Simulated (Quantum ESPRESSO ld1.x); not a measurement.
Results of a calculation; reference values are marked as such.
Q: The aim is neutral francium in [Rn] 7s1. This ld1.x (Quantum ESPRESSO 7.5) run was made with `OMP_NUM_THREADS=1 ld1.x < ld1.in > ld1.out`. Can the result be used? Name any fault.

```
 &input
    zed=87.0,
    iswitch=1,
    rel=1,
    lsd=1,
    dft='SLA-VWN',
    config='[Rn] 7s1',
    dx=0.002,
    prefix='ld1',
    max_out_wfc=37,
    file_charge='ld1.rho',
 /
```

Output (excerpt):

```
     Program LD1 v.7.5 starts

 %%%%%%%%%%%%%%%%%%%%%%%%%%%%%%%%%%%%%%%%%%%%%%%%%%%%%%%%%%%%%%%%%%%%%%%%%%%%%%
     Error in routine do_mesh (1):
     ndmx is too small
 %%%%%%%%%%%%%%%%%%%%%%%%%%%%%%%%%%%%%%%%%%%%%%%%%%%%%%%%%%%%%%%%%%%%%%%%%%%%%%

     stopping ...
```

A: No (refused). The line at issue: dx=0.002. The program stops in do_mesh with "ndmx is too small": the mesh holds 3500 points at most, so dx, xmin and rmax must fit that. The sound input gives -24246.135 hartree.
